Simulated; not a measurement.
**Reading a saddle point**

A first-order saddle point of CH6OSSi, closed shell, PBE0-D4/def2-TZVP, with one imaginary mode of 1104i cm⁻¹:

```
10
angstrom
Si -1.2590 0.5736 0.4150
O 0.4791 0.1431 0.4689
C 1.0535 -0.8815 -0.3483
S -0.7585 2.4369 -0.2331
H 0.5120 1.2484 0.0566
H -1.8520 -0.4333 -0.5059
H -1.7820 0.3338 1.7814
H 2.1361 -0.8272 -0.2444
H 0.7693 -0.7429 -1.3942
H 0.7015 -1.8507 0.0038
```

Computed with an electronic-structure code (basis: def2-TZVPP and def2-QZVPP); correlated methods freeze the cores. Extrapolation: Hartree–Fock as exp(−7.88 √X), correlation as X^−2.97.

(1) Which contacts change along the imaginary mode, and what lies on either side? (A judgement: the text doesn't fix the answer.)

(2) Which side is lower, and how far does the saddle lie above each? (Judge from chemistry; the value comes from the calculation.)

T1 diagnostic: at most 0.013.

Answers

(1) By the calculation: The step is CH₆OSSi ([CH3][O][SiH2][SH]) → SiH₂S ([SiH2][S]) + CH₄O ([CH3][OH]) (still joined by a long Si–O bond), with the molecules in contact on both sides. Shortening one way: O2–H5; lengthening the same way: Si1–O2, S4–H5.
```csv
pair,one side (Å),saddle (Å),other side (Å)
O2–H5,3.30,1.18,0.98
Si1–O2,1.64,1.79,1.91
S4–H5,1.34,1.76,2.52
```

(2) By the calculation: The side with Si1–O2, S4–H5 short is lower by 123.8 kJ/mol; the saddle lies 150.2 kJ/mol above it and 26.3 kJ/mol above the other (CCSD(T) at an estimated basis limit (MP2 extrapolated from triple and quadruple zeta, plus CCSD(T) − MP2 in triple zeta); electronic energies).

Labels in which every atom is bracketed show which atoms are joined, not bond orders.

For scale, one of the runs: CCSD(T)/def2-TZVPP, 230 basis functions (an equivalent command: `dft run in.yaml --threads 4`). The run took 84 s on 4 CPU threads (shared host), with 3.8 GiB of host memory at its peak.
